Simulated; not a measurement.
ammonia (H3N), singlet, geometry from GFN2-xTB.

Here is a job for the program.
Input:
```yaml
crystal:
  periodic: [false, false, false]
  atoms:
    - {symbol: N, position_ang: [-0.00088861, 0.00220129, 0.11002386]}
    - {symbol: H, position_ang: [0.01587655, 0.93846578, -0.27548989]}
    - {symbol: H, position_ang: [0.81249024, -0.48875726, -0.24050098]}
    - {symbol: H, position_ang: [-0.82214652, -0.46511757, -0.25417613]}
basis:
  gaussian:
    orbitals: def2-TZVPP
magnetization: {spin_polarized: false}
correlation: {method: mp2}
```

Problem. What total energy does MP2/def2-TZVPP give?

Solution. -56.455743 Ha

Problem. What is the computed number of basis functions (MP2/def2-TZVPP)?

Solution. 73

Problem. Give the MP2 correlation energy at the level MP2/def2-TZVPP.

Solution. -0.2347 Eh
